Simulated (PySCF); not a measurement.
Several orderings of computed values.

All species are isolated and taken at one optimised geometry, non-relativistic unless stated; the electronic structure was computed with PySCF and density fitting.

The conformers computed, where there is a choice (atom-mapped SMILES and torsion angles):
- `[CH3:1][O:2][SiH2:3][C@@H:4]([SiH3:5])[C:6]([F:7])([F:8])[F:9]`: C1–O2–Si3–C4 179°, O2–Si3–C4–Si5 50°, Si3–C4–C6–F7 53°
- `[CH:1]#[C:2]/[CH:3]=[C:4](/[C:5]#[CH:6])[CH2:7][SiH2:8][CH2:9][Cl:10]`: C3–C4–C7–Si8 91°, C4–C7–Si8–C9 62°, C7–Si8–C9–Cl10 61°
- `[CH2:1]=[C:2]1[CH2:3][CH2:4]/[C:5]1=[CH:6]/[CH2:7][SiH2:8][NH2:9]`: C5–C6–C7–Si8 94°, C6–C7–Si8–N9 -68°, H–N9–Si8–C7 34°, H–N9–Si8–C7 176°
- `[F:1][C:2]([F:3])([F:4])[O:5][C@@H:6]([SiH3:7])[CH2:8][SiH3:9]`: F1–C2–O5–C6 -58°, C2–O5–C6–Si7 105°, O5–C6–C8–Si9 58°
- `[CH:1]#[C:2][C:3]#[C:4][C@@H:5]([Cl:6])[C@@H:7]1[CH2:8][CH2:9][SiH2:10]1`: C4–C5–C7–C8 176°
- `[CH3:1][C:2](=[O:3])[NH:4][CH:5]1[SiH2:6][CH2:7][SiH2:8]1`: C1–C2–N4–C5 -178°, C2–N4–C5–Si6 23°
- `[CH2:1]=[C:2]([SiH2:3]/[N:4]=[CH:5]\[CH3:6])[CH:7]1[CH2:8][CH2:9]1`: C1–C2–Si3–N4 -22°, C2–Si3–N4–C5 116°, C1–C2–C7–C8 136°
- `[CH3:1][CH2:2][c:3]1[cH:4][c:5]([CH3:6])[n:7]([SiH3:8])[cH:9]1`: C1–C2–C3–C4 -75°
- `[CH:1]#[C:2]/[CH:3]=[C:4]1/[C:5](=[CH2:6])[CH2:7][C@H:8]1[SiH2:9][Cl:10]`: C7–C8–Si9–Cl10 -68°
- `[H]/[N:1]=[CH:2]/[C@@H:3]([CH:4]1[CH2:5][CH2:6]1)[C@H:7]1[CH2:8][SiH2:9]1`: N1–C2–C3–C4 119°, C2–C3–C4–C5 -75°, C2–C3–C7–C8 -51°
- `[O:1]=[CH:2][C@@:3]1([SiH3:4])[CH2:5][C@H:6]1[NH:7][SiH3:8]`: O1–C2–C3–Si4 7°, C5–C6–N7–Si8 167°

The conformers of `C=CC#C[Si]1(Cl)CC=CC1` and `C#C[C@@H]1C[Si@H](N)C[C@@H]1C` aren't listed.

(1) Rank by dipole moment, highest first (PBE0/pcSseg-1 at GFN2-xTB geometries).
A. `CC(=O)NC1[SiH2]C[SiH2]1`
B. `C#CC#C[C@@H](Cl)[C@@H]1CC[SiH2]1`
C. `FC(F)(F)O[C@@H]([SiH3])C[SiH3]`
D. `FC([C@@H]([SiH2]OC)[SiH3])(F)F`
E. `C=C1CC/C1=C/C[SiH2]N`
F. `C#C/C=C(/C#C)C[SiH2]CCl`
G. `C=C([SiH2]/N=C\C)C1CC1`

(2) Rank by HOMO energy, lowest first (PBE0/pcSseg-1 at GFN2-xTB geometries).
A. `CCc1cc(C)n([SiH3])c1`
B. `CO[SiH2][C@@H]([SiH3])C(F)(F)F`
C. `[SiH2](N)C/C=C1/CCC1=C`
D. `C#C/C=C1\[C@@H](CC1=C)[SiH2]Cl`
E. `C#C/C(=C/C#C)C[SiH2]CCl`
F. `CC(=O)NC1[SiH2]C[SiH2]1`
G. `FC(F)(F)O[C@@H]([SiH3])C[SiH3]`
H. `C=CC#C[Si]1(Cl)CC=CC1`

(3) Rank by HOMO–LUMO gap, lowest first (PBE0/pcSseg-1 at GFN2-xTB geometries).
A. `C#C/C=C(/C#C)C[SiH2]CCl`
B. `C(F)(F)([C@@H]([SiH2]OC)[SiH3])F`
C. `CC(=O)NC1[SiH2]C[SiH2]1`
D. `C#C[C@@H]1C[Si@H](N)C[C@@H]1C`
E. `C#C/C=C1/C(=C)C[C@H]1[SiH2]Cl`
F. `[H]/N=C/[C@@H](C1CC1)[C@H]1C[SiH2]1`
G. `C#CC#C[C@@H](Cl)[C@@H]1CC[SiH2]1`

(4) Give the two extremes of that set in kcal/mol.

(5) Rank by smallest rotational constant, highest first (GFN2-xTB).
A. `C=C1CC/C1=C/C[SiH2]N`
B. `[C@]1(C[C@H]1N[SiH3])(C=O)[SiH3]`
C. `FC(F)(F)O[C@@H]([SiH3])C[SiH3]`
D. `C#CC#C[C@@H](Cl)[C@@H]1CC[SiH2]1`
E. `CCc1cc(C)n([SiH3])c1`

(6) By how much do the two ends of that ranking differ?

## Answers

(1) A (3.66 D), D (3.27 D), C (2.84 D), B (2.44 D), G (1.67 D), F (1.38 D), E (1.08 D).

(2) B (-8.45 eV), G (-8.29 eV), H (-7.22 eV), F (-7.00 eV), E (-6.70 eV), D (-6.51 eV), C (-6.17 eV), A (-5.78 eV).

(3) E (4.65 eV), A (5.00 eV), G (6.22 eV), F (6.69 eV), C (7.26 eV), D (8.18 eV), B (8.71 eV).

(4) `C#C/C=C1/C(=C)C[C@H]1[SiH2]Cl`: 107 kcal/mol; `CO[SiH2][C@@H]([SiH3])C(F)(F)F`: 201 kcal/mol.

(5) B (0.811 GHz), A (0.732 GHz), E (0.671 GHz), C (0.607 GHz), D (0.404 GHz).

(6) By 0.407 GHz, between `O=C[C@@]1([SiH3])C[C@H]1N[SiH3]` and `C#CC#C[C@@H](Cl)[C@@H]1CC[SiH2]1`.

Cost: 13 timed runs behind this (PBE0/pcSseg-1 NMR shielding; inputs of 18 to 22 atoms) took 33 s to 2.4 min of wall time each (median 69 s), on one thread of various Arm Neoverse and Intel Xeon processors. The hosts were shared with other jobs.
